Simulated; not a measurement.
The gradient vanishes at this geometry of C2H8AlN.

```xyz
12

C     -1.1425    -0.9847     0.3734
Al     1.7154     0.1884     0.0340
N     -0.0008     1.1829    -0.2214
C     -0.1033    -0.3186    -0.4876
H     -1.1378    -2.0616     0.1902
H     -2.1605    -0.6198     0.1782
H     -0.9337    -0.8473     1.4392
H      2.0774     0.1306     1.5823
H      2.7710     0.5431    -1.1003
H     -0.5511     1.4756     0.5760
H     -0.2286     1.7671    -1.0143
H     -0.3053    -0.4556    -1.5497
```
Charge 0, spin multiplicity 1.

**Question.** Is this stationary point a minimum or a saddle point for PBE0/def2-TZVP, restricted? Give the evidence from the Hessian.

**Answer.** Minimum. Vibrational wavenumbers (cm⁻¹): 120, 243, 300, 372, 424, 482 (the lowest ones). Another start of this set ends 1.33 eV lower at this level (C[CH2][AlH][NH2]; Cs).
